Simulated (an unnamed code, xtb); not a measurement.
System: C$_{2}$H$_{6}$AlF, net charge 0, singlet state. SMILES: [CH3][Al]([F])[CH3]

Atoms: C1, Al2, C3, F4, H5, H6, H7, H8, H9, H10. Bonds: C1-Al2, C1-H5, C1-H6, C1-H7, Al2-C3, Al2-F4, C3-H8, C3-H9, C3-H10.

Optimised bond lengths (Å) and angles (degrees) at several levels: GFN-FF with xtb; HF/def2-TZVP with the unnamed code; PBE/def2-TZVP with the unnamed code; r2SCAN/def2-TZVP with the unnamed code; B3LYP-D3(BJ)/def2-TZVP with the unnamed code; PBE0/def2-TZVP with the unnamed code; wB97X-V/def2-TZVP with the unnamed code.

```
coordinate  GFN-FF  HF/def2-TZVP  PBE/def2-TZVP  r2SCAN/def2-TZVP  B3LYP-D3(BJ)/def2-TZVP  PBE0/def2-TZVP  wB97X-V/def2-TZVP
----------  ------  ------------  -------------  ----------------  ----------------------  --------------  -----------------
C1-Al2       1.945         1.953          1.955             1.941                   1.947           1.943              1.945
C1-H5        1.087         1.086          1.100             1.093                   1.092           1.093              1.094
C1-H6        1.086         1.088          1.102             1.095                   1.094           1.095              1.096
Al2-C3       1.945         1.953          1.955             1.941                   1.947           1.943              1.945
Al2-F4       1.709         1.639          1.678             1.660                   1.665           1.659              1.664
Al2-C1-H5    111.7         112.9          112.7             113.2                   112.6           112.8              112.8
Al2-C1-H6    109.8         110.7          110.7             110.8                   110.8           110.7              110.8
```
